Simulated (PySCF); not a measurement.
AgI, charge -1, doublet, geometry from GFN2-xTB (such geometries of metal compounds can be far from the true shape) (the multiplicity is a formal guess) (core potentials on Ag, I).

The PySCF input:
```python
from pyscf import gto, scf

mol = gto.Mole()
mol.atom = '''
    Ag   -0.00000000   -0.00000000   -1.61329523
    I     0.00000000    0.00000000    1.43065803
'''
mol.basis = 'def2-svp'
mol.ecp = {'Ag': 'def2-svp', 'I': 'def2-svp'}
mol.charge = -1
mol.spin = 1
mol.verbose = 4
mol.build()

mf = scf.UHF(mol)
mf.kernel()
```

Problem. What does this run give for the total energy, nuclear repulsion energy, <S^2>, Mulliken (on the basis functions themselves) charges in atom order, HOMO energy?

Solution. 
| Quantity | Value |
|---|---|
| total energy | -442.836844 Ha |
| nuclear repulsion energy | 82.5766 Eh |
| <S^2> | 0.754 |
| Mulliken (on the basis functions themselves) charges in atom order | Ag1 -0.23, I2 -0.77 |
| HOMO energy | -1.62 eV |

These values belong to the state on which the SCF converged, which isn't shown to be the lowest.
